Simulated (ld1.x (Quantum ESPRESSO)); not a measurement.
Ce: ultrasoft pseudisation with LDA (PZ), scalar-relativistic reference atom.

Ce (Z = 58), ultrasoft, made with ld1.x (Quantum ESPRESSO) 7.5 (LDA (PZ), scalar-relativistic). Core [Kr] 4d10, reference 4f1 5s2 5p6 5d2 6s1 6p0. Waves: 5s (bound): rcut 1.95, rcutus 2.65 bohr; 6s (bound): rcut 1.95, rcutus 2.65 bohr; 5p (bound): rcut 2.30, rcutus 2.55 bohr; 6p (bound, empty): rcut 2.30, rcutus 2.55 bohr; 5d (bound): rcut 2.95, rcutus 3.70 bohr; 5d channel at 0.35 Ry: rcut 2.95, rcutus 3.70 bohr; 4f (bound): rcut 1.60, rcutus 1.90 bohr; 4f channel at 3.3 Ry: rcut 1.60, rcutus 1.90 bohr. Local part: all-electron potential smoothed inside 2.70 bohr (lloc = -1). Core correction: a·sin(br)/r model core inside 1.80 bohr. Augmentation charge: PSQ, radius 1.30 bohr.

All-electron outer shells of the reference configuration (LDA (PZ), scalar-relativistic, ld1.x):

| shell | level (eV) | outermost node (bohr) | outermost maximum (bohr) |
| --- | --- | --- | --- |
| 4p | -209.03 | 0.33 | 0.62 |
| 4d | -108.84 | 0.31 | 0.66 |
| 5s | -39.17 | 0.75 | 1.37 |
| 5p | -21.85 | 0.81 | 1.55 |
| 4f | -4.05 | – | 0.71 |
| 6s | -3.38 | 1.82 | 3.77 |
| 5d | -2.25 | 0.92 | 2.23 |
| 6p | -1.14 | 2.18 | 5.15 |

(1) Is the overlap operator S = 1 + Σ q|β⟩⟨β| positive definite (Bessel basis up to 400 Ry)?

## Answers

(1) No: its lowest eigenvalue is -5.094, in the p channel, so the generalised eigenproblem breaks down once the basis is large enough.

Its largest configuration-test error is +67 meV (4f1 5s2 5p6 5d1 6s0 6p0). Test run stopped at test 5 of 9 (negative rho).

The ghost test of this file was not conclusive. Its overlap operator is not positive definite in a basis up to 400 Ry (lowest eigenvalue p -5.09, d -0.10), so the file is unfit for use: the generalised eigenproblem breaks down once the basis is large enough, and its test numbers describe a broken file.

Timing: the run behind this took 3.1 s (wall time) on one thread (processor not recorded).
